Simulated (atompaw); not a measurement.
# copper: PAW (atompaw) pseudisation with PBE, scalar-relativistic reference atom.

Cu, PAW, made with atompaw 4.2.0.5 (PBE, scalar-relativistic). Core [Ar], reference 3d10 4s1 4p0. Waves: 4s (bound): rc 0.80 bohr; 4s channel at 1.3 Ry: rc 3.00 bohr; 4p (bound, empty): rc 3.00 bohr; 4p channel at 1.15 Ry: rc 3.00 bohr; 3d (bound): rc 1.35 bohr; 3d channel at 2.15 Ry: rc 1.35 bohr. Local part: bessel scheme, radius 2.35 bohr. Core correction: smooth core density matched at 1.80 bohr. Augmentation charge: besselshape compensation charge, radius 2.95 bohr; PAW radius 3.00 bohr; waves and projectors: modrrkj vanderbiltortho.

Q: Is a potential produced?

A: No. atompaw 4.2.0.5 stopped with "atompaw: The overlap operator has at least one negative eigenvalue!": the overlap operator built from these waves and projectors is not positive definite. The 4s radius of 0.80 bohr lies inside the outermost node of the all-electron wave at 0.89 bohr.

Timing: the atompaw run behind this lasted 7.8 s of wall time on one thread (processor not recorded).
